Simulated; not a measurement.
Two isomers of C3H7ClSi: A = `[SiH3][C@H]1C[C@@H]1Cl`, B = `[SiH3]C1(Cl)CC1`.

Isolated molecules relaxed with PBE0-D4/def2-TZVP; ΔE leaves out vibrations. CBS: MP2 limit from def2 TZ/QZ plus the TZ coupled-cluster correction, frozen cores. Functionals use def2-TZVPP.

**Question.** Which is lower in electronic energy at CCSD(T)/CBS, and by how much? (Best estimate.)

**Answer.** Computed: B, by 0.2 kJ/mol. So small a gap doesn't settle the order.

**Question.** Give E(B) − E(A) in kJ/mol with B2PLYP, PBE-D4, CCSD(T)/def2-TZVPP, PBE0-D4, r2SCAN-D4, HF/def2-TZVPP, ωB97M-V. (An estimate is asked.)

**Answer.** The program gave: B2PLYP 1.5, PBE-D4 1.0, CCSD(T)/def2-TZVPP 0.7, PBE0-D4 1.6, r2SCAN-D4 0.9, HF/def2-TZVPP 3.6, ωB97M-V 0.3. The order is the other way round with B2PLYP, PBE-D4, CCSD(T)/def2-TZVPP, PBE0-D4, r2SCAN-D4, HF/def2-TZVPP.

Largest T1 diagnostic: 0.010.

Wall time of a run on species here: PBE0-D4/def2-TZVP vibrational analysis, 3.3 min. It ran on 4 threads (processor not recorded). Development build of the program.
